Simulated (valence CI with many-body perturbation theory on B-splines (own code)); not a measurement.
Results of a calculation; reference values are marked as such.
# Xe41+: what the settings do

Method: configuration interaction combined with many-body perturbation theory (CI+MBPT): three valence electrons over a frozen Dirac-Fock core [Ne], radial functions for each j: 6 s, 6 p, 5 d, 3 f, 1 g, with the one-electron correlation potential Σ1, the two-electron term Σ2, the three-electron term Σ3, Breit, model QED; selected CI, second order for the rest, scaled by the run's own slope (own B-spline code, finite nucleus).

No measured spectrum was set against this ion. As an estimate, large intervals hold to a few tenths of a per cent, small ones and those within an open d or f shell to about a per cent.

The reference run has the lowest level (3s^2 3p1/2) J=1/2 and an ionisation energy of 3069.51 eV. Its largest variational space holds 2842 state functions.

Levels are named by their leading jj configuration (3d3/2^4 stands for four electrons in 3d with j = 3/2), which in mixed levels can hold well under half, so a name can repeat and another be missing. Letters in brackets count levels of one name in rising energy.

Changed runs:
A. box radius (bohr) 2.0069 → 1.76
B. Davidson tolerance 2e-05 → 0.0003
C. scale of Σ2 1 → 1.2; scale of Σ1 1 → 0.9
D. closed core [Ne] → [Ne] 3s1 (bad on purpose)

Excitation energies of the reference run in cm⁻¹, and shifts in cm⁻¹:

| Level | Reference | A | B | C |
| --- | --- | --- | --- | --- |
| (3s^2 3p3/2) J=3/2 | 665918 | -2.2 | 0 | +8.5 |
| (3s 3p1/2^2) J=1/2 | 817673 | +2.8 | 0 | +229 |
| (3s 3p1/2 3p3/2) J=3/2 [a] | 1342850 | +0.7 | 0 | +492 |
| (3s 3p1/2 3p3/2) J=5/2 | 1433040 | +0.6 | 0 | +331 |
| (3s 3p1/2 3p3/2) J=3/2 [b] | 1557520 | +0.2 | 0 | +49 |
| (3s 3p1/2 3p3/2) J=1/2 | 1623410 | +0.8 | 0 | -590 |
| (3s^2 3d3/2) J=3/2 | 1917390 | -2.6 | 0 | -766 |
| (3s^2 3d5/2) J=5/2 | 1963400 | -3.2 | 0 | +114 |
| (3s 3p3/2^2) J=5/2 | 2161920 | -2.5 | 0 | -492 |
| (3s 3p3/2^2) J=1/2 | 2293430 | -1.5 | 0 | -250 |
| (3s 3p3/2^2) J=3/2 | 2333190 | -1.5 | 0 | -729 |
| (3p1/2^2 3p3/2) J=3/2 | 2391390 | +2.8 | 0 | +2.4 |
| Ionisation energy (eV) | 3069.51 | -0.00061 | 0 | -0.13 |

No effect on these energies: B.

Run D: It gave no result: the perturbation theory needs a core of closed shells. The program said: "the core must hold closed shells only".

Timing: 3 of the runs behind this took 8.9 to 9.4 s of wall time each, on one thread of Intel Xeon Platinum 8488C (Sapphire Rapids). The hosts were shared, so the times are rough.
